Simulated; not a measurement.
Reaction (ligand exchange at a Zn–O bond): `[OH][Zn][O][SiH3]` + H₂S → `[OH][Zn][SH]` + silanol

Program: an electronic-structure code. Geometries: PBE0-D4/def2-TZVP. ΔE: electronic, gas phase. CCSD(T)/CBS is the MP2 limit (def2-TZVPP, def2-QZVPP) plus CCSD(T) − MP2 in def2-TZVPP, frozen cores. This one scheme is used for every species. DFT in def2-TZVPP. HSE06 is defined as in plane-wave codes. Scalar relativity is left out up to krypton. One conformer a species, not always the lowest.

```
  level  ΔE (kcal/mol)
r2SCAN0          -10.4
  HSE06          -11.3
```

(1) What does CCSD(T)/CBS give? (An estimate is asked.)

(2) What do rigid-rotor, harmonic-oscillator terms from PBE0-D4/def2-TZVP frequencies (298.15 K, 1 bar) make of the CCSD(T)/CBS value? (Best estimate.)

Largest T1 diagnostic among the species: 0.016.

Results:

(1) Computed: -8.9 kcal/mol. The listed levels differ from it by -1.5, -2.4 kcal/mol.

(2) The program gave: ΔZPE = +1.9 kcal/mol, ΔH = -7.5 kcal/mol, ΔS = -13 J/(mol·K), ΔG = -6.6 kcal/mol. Modes under 50 cm⁻¹ make the entropy rough.

At CCSD(T), def2-SVP lies +6.3 kcal/mol from the extrapolated value and def2-TZVPP +1.6 kcal/mol. Leaving LDA and LC-ωPBE aside and taking each functional with its dispersion term where it has one, the values, not all of them listed here, spread over 3.1 kcal/mol, from HSE06-D4 to CAM-B3LYP-D4.

Wall-clock times of runs on species here (3 to 8 atoms): CCSD(T)/def2-SVP single point (2 runs), 0.15 to 0.4 s each on 2 threads; PBE0-D4/def2-TZVP vibrational analysis (4 runs), 2.9 to 68 s each on 2 to 4 threads. They ran on AMD EPYC 7R13 or Arm Neoverse V2 (where recorded). Some hosts were shared, and the program was a development build.
